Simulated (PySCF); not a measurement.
Ranking problems on computed properties.

Species are written as SMILES; each is one conformer at its optimised geometry, gas phase, non-relativistic unless stated. Electronic properties by PySCF.

The conformers computed, where there is a choice (atom-mapped SMILES and torsion angles):
- `[F:1][C:2]([F:3])([F:4])[CH2:5][NH:6][SiH3:7]`: F1–C2–C5–N6 -67°, C2–C5–N6–Si7 80°
- `[CH3:1][C@:2]([F:3])([CH2:4][F:5])[S:6](=[O:7])(=[O:8])[Cl:9]`: C1–C2–C4–F5 -60°, C1–C2–S6–O7 42°
- `[CH3:1][CH2:2][C:3]([F:4])([F:5])[S:6](=[O:7])(=[O:8])[Cl:9]`: C1–C2–C3–F4 173°, C2–C3–S6–O7 -86°
- `[CH3:1][CH2:2][P:3]1(=[N:4][CH3:5])[CH:6]=[CH:7]1`: C1–C2–P3–N4 -58°
- `[CH:1]#[C:2][CH2:3][P:4]([NH2:5])[CH2:6][CH3:7]`: C2–C3–P4–N5 -72°, C3–P4–C6–C7 -78°, H–N5–P4–C3 180°, H–N5–P4–C3 62°

Task: Rank by HOMO energy, highest first (PBE0/def2-SVPD at GFN2-xTB geometries).
A. `CCP1(=NC)C=C1`
B. `FC(F)(F)CN[SiH3]`
C. `O=S(C(F)(F)CC)(=O)Cl`
D. `C#C/C=C1C=C/1C`
E. `C[C@](F)(CF)S(=O)(=O)Cl`

Result: D (-5.68 eV), A (-5.88 eV), B (-7.48 eV), E (-9.29 eV), C (-9.40 eV).

Task: Rank by lowest singlet excitation, highest first (TDDFT PBE0/def2-SVPD at GFN2-xTB geometries).
A. `FC[C@](C)(F)S(Cl)(=O)=O`
B. `FC(F)(F)CN[SiH3]`
C. `C#C/C=C1C=C/1C`
D. `CCP1(=NC)C=C1`

Result: B (6.18 eV), A (5.93 eV), C (4.12 eV), D (3.83 eV).

Task: Give the two extremes of that set as wavelengths.

Result: `CCP1(=NC)C=C1`: 323 nm; `FC(F)(F)CN[SiH3]`: 201 nm.

Task: Rank by lowest triplet excitation (Tamm–Dancoff), lowest first (TDA PBE0/def2-SVPD at GFN2-xTB geometries).
A. `CCP1(=NC)C=C1`
B. `FC(F)(F)CN[SiH3]`
C. `C[C@@](CF)(F)S(Cl)(=O)=O`
D. `C#C/C=C1C=C/1C`

Result: D (3.28 eV), A (3.44 eV), C (5.26 eV), B (5.87 eV).

Task: Give the two extremes of that set in kJ/mol.

Result: `C#C/C=C1C=C/1C`: 317 kJ/mol; `FC(F)(F)CN[SiH3]`: 567 kJ/mol.

Task: Rank by static isotropic polarisability, highest first (PBE0/def2-SVPD at GFN2-xTB geometries).
A. `C#C/C=C1C(=C\1)C`
B. `S([C@@](CF)(C)F)(=O)(Cl)=O`
C. `FC(F)(F)CN[SiH3]`
D. `CCP1(=NC)C=C1`

Result: D (90.7 au), A (83.5 au), B (78.9 au), C (61.7 au).

Task: Rank by dipole moment, lowest first (PBE0/def2-SVPD at GFN2-xTB geometries).
A. `CCC(F)(F)S(=O)(=O)Cl`
B. `C[C@](F)(CF)S(=O)(=O)Cl`
C. `C#C/C=C1C=C/1C`
D. `CCP1(=NC)C=C1`
E. `N([SiH3])CC(F)(F)F`

Result: E (1.72 D), D (2.65 D), A (3.10 D), C (3.65 D), B (4.20 D).

Task: Give the two extremes of that set in atomic units.

Result: `FC(F)(F)CN[SiH3]`: 0.68 au; `C[C@](F)(CF)S(=O)(=O)Cl`: 1.65 au.

Task: Rank by smallest rotational constant, lowest first (GFN2-xTB).
A. `FC[C@@](S(=O)(Cl)=O)(F)C`
B. `FC(F)(F)CN[SiH3]`
C. `C#C/C=C1C=C/1C`
D. `C#CCP(N)CC`

Result: A (0.910 GHz), D (1.061 GHz), B (1.183 GHz), C (1.327 GHz).

Task: Give the two extremes of that set in cm⁻¹.

Result: `C[C@](F)(CF)S(=O)(=O)Cl`: 0.0304 cm⁻¹; `C#C/C=C1C=C/1C`: 0.0443 cm⁻¹.

Time and hardware: 6 timed runs behind this (inputs of 13 to 17 atoms) took 39 s to 2.6 min of wall time each (median 69 s), on one thread of Arm Neoverse N1 or Arm Neoverse V1 (where recorded). Some hosts were shared with other jobs.
